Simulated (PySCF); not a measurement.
The same groups moved round the core (styrene silyl+mercapto). All species are isolated molecules in the gas phase. One relaxed conformer stands for each flexible species; it need not be the lowest. Strings in code marks are SMILES.

Method: ωB97X-D3(BJ)/def2-TZVP // B3LYP-D3(BJ)/def2-SVP in PySCF 2.14.0. Delta-SCF ions had no search for a lower state. Excitations are Tamm–Dancoff values on a coarser integration grid. The basis has no diffuse functions, so Rydberg states are missing or too high.

A: `C=C([SiH3])c1cccc(S)c1` (Si–C–C–C torsion 38°, C–C–S–H torsion 178°)
B: `c1cc(C([SiH3])=C)ccc1S` (Si–C–C–C torsion -148°, C–C–S–H torsion -2°)
C: `C=Cc1cc(S)ccc1[SiH3]` (C–C–C–C torsion -23°, C–C–S–H torsion 2°)
D: `c1cc(c(cc1)C(S)=C)[SiH3]` (C–C–S–H torsion 8°, S–C–C–C torsion 60°)
E: `C=C([SiH3])c1ccccc1S` (Si–C–C–C torsion -98°, C–C–S–H torsion 22°)
F: `C=Cc1ccc(S)cc1[SiH3]` (C–C–C–C torsion 16°, C–C–S–H torsion -2°)

Task: Pick the species with the lowest T1 excitation (TDA).

Result: F (3.13 eV); next is C (3.34 eV).
